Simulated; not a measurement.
Species: Lu V. Configuration: [Xe] 4f13.

All-electron calculation, scalar-relativistic Kohn-Sham, r2SCAN, spin-polarised, spherical densities, finite nucleus; open shells are filled with parallel spins first (spin-orbit coupling, left out, can overturn this in heavy ions); meta-GGA in the generalised Kohn-Sham scheme; Fermi nuclear charge, rms radius 5.37 fm. Program: a radial shooting solver on a logarithmic mesh with Libxc functionals.

Energy parts (hartree):
total: -14559.8262
kinetic: 15906.2361
electron-nucleus: -35757.9908
Hartree: 5591.0365
exchange-correlation: -299.1080

Orbitals (lengths in bohr, moments of r in powers of bohr):
1s up: occ. 1; eigenvalue (hartree) -2328.491; <r^4> 7.081e-07
1s down: occ. 1; eigenvalue (hartree) -2328.490; <r^4> 7.081e-07
2s up: occ. 1; eigenvalue (hartree) -398.7744; <r^4> 0.0001082
2s down: occ. 1; eigenvalue (hartree) -398.7742; <r^4> 0.0001082
2p up: occ. 3; eigenvalue (hartree) -350.9403; <r^4> 0.00008360
2p down: occ. 3; eigenvalue (hartree) -350.9401; <r^4> 0.00008360
3s up: occ. 1; eigenvalue (hartree) -92.14679; <r^4> 0.004012
3s down: occ. 1; eigenvalue (hartree) -92.12202; <r^4> 0.004009
3p up: occ. 3; eigenvalue (hartree) -77.72180; <r^4> 0.004281
3p down: occ. 3; eigenvalue (hartree) -77.69697; <r^4> 0.004278
3d up: occ. 5; eigenvalue (hartree) -60.37462; <r^4> 0.003342
3d down: occ. 5; eigenvalue (hartree) -60.35568; <r^4> 0.003338
4s up: occ. 1; eigenvalue (hartree) -20.00669; <r^4> 0.09627
4s down: occ. 1; eigenvalue (hartree) -19.95837; <r^4> 0.09631
4p up: occ. 3; eigenvalue (hartree) -15.24586; <r^4> 0.1277
4p down: occ. 3; eigenvalue (hartree) -15.19832; <r^4> 0.1278
4d up: occ. 5; eigenvalue (hartree) -9.00380; <r^4> 0.1940
4d down: occ. 5; eigenvalue (hartree) -8.95672; <r^4> 0.1946
5s up: occ. 1; eigenvalue (hartree) -3.95503; <r^4> 3.148
5s down: occ. 1; eigenvalue (hartree) -3.93581; <r^4> 3.185
5p up: occ. 3; eigenvalue (hartree) -2.78788; <r^4> 5.706
5p down: occ. 3; eigenvalue (hartree) -2.77502; <r^4> 5.775
4f up: occ. 7; eigenvalue (hartree) -2.13929; <r^4> 0.8484
4f down: occ. 6; eigenvalue (hartree) -2.09585; <r^4> 0.8803
5d up: occ. 0; eigenvalue (hartree) -1.39732; <r^4> 21.53
5d down: occ. 0; eigenvalue (hartree) -1.39097; <r^4> 21.81
6s up: occ. 0; eigenvalue (hartree) -1.21189; <r^4> 86.76
6s down: occ. 0; eigenvalue (hartree) -1.20710; <r^4> 87.77

The highest occupied level is 4f down at -57.031 eV. The density falls to 0.001 e/bohr^3 at r = 2.88 bohr. The electron density at the nucleus is 1.176e+06 e/bohr^3 (large components only).

Cost: the run behind this took 0.36 s of wall time on one thread of Intel Xeon Platinum 8488C. The host was shared with other jobs, which can slow a run.
